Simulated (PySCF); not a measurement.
carbon atom (C), triplet.

Here is a job for PySCF.
```python
from pyscf import gto, scf, dft

mol = gto.Mole()
mol.atom = '''
    C     0.00000000    0.00000000    0.00000000
'''
mol.basis = 'def2-svp'
mol.spin = 2
mol.verbose = 4
mol.build()

mf = dft.UKS(mol)
mf.xc = 'pbe'
mf.kernel()
```

Task: What does this run give for the HOMO energy, dipole moment, number of basis functions, total energy?

Result: 
```json
{
  "HOMO energy": "-5.91 eV",
  "dipole_moment": "0.00 D",
  "number_of_basis_functions": "14",
  "total_energy": "-37.7512 Eh"
}
```

These values belong to the state on which the SCF converged, which isn't shown to be the lowest.
